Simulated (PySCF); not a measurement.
CH7FOSi3, SMILES O[Si]1(F)[SiH2]C[SiH2]1. Atoms are numbered in the order given.

```xyz
13

O      2.1864    -1.0675     0.0000
Si     0.9049    -0.0184     0.0000
F      1.5290     1.4989     0.0000
Si    -0.9117    -0.1997    -1.4678
C     -1.9936     0.3620     0.0000
Si    -0.9117    -0.1997     1.4678
H      3.0747    -0.6952     0.0000
H     -1.0394     0.6194    -2.7087
H     -1.1836    -1.6330    -1.7911
H     -3.0270    -0.0167     0.0000
H     -2.0313     1.4660     0.0000
H     -1.1836    -1.6330     1.7911
H     -1.0394     0.6194     2.7087
```

Geometry optimised at ωB97X-D3(BJ)/def2-SVP. The geometry has at least one imaginary mode, so it is a saddle point at that level. The structure was generated by enumeration, and PubChem lists no compound with its InChIKey, so it may never have been made. One conformer was computed; it need not be the lowest.

Computed with PBE0/def2-TZVP (PySCF).

The molecule is in vacuum.

- total energy = -1085.50201 hartree
- point group = Cs
- highest occupied level = -6.90 eV
- lowest empty level = -1.04 eV
- orbital gap = 5.86 eV
- dipole moment = 0.15 D
- quadrupole, principal values (traceless, Buckingham form, about the centre of nuclear charge) = -7.46, -2.35, 9.81 D·Å
- mean static polarisability = 94.8 bohr³ (14.05 Å³)
- polarisability, principal values = 78.3, 97.1, 109.0 bohr³
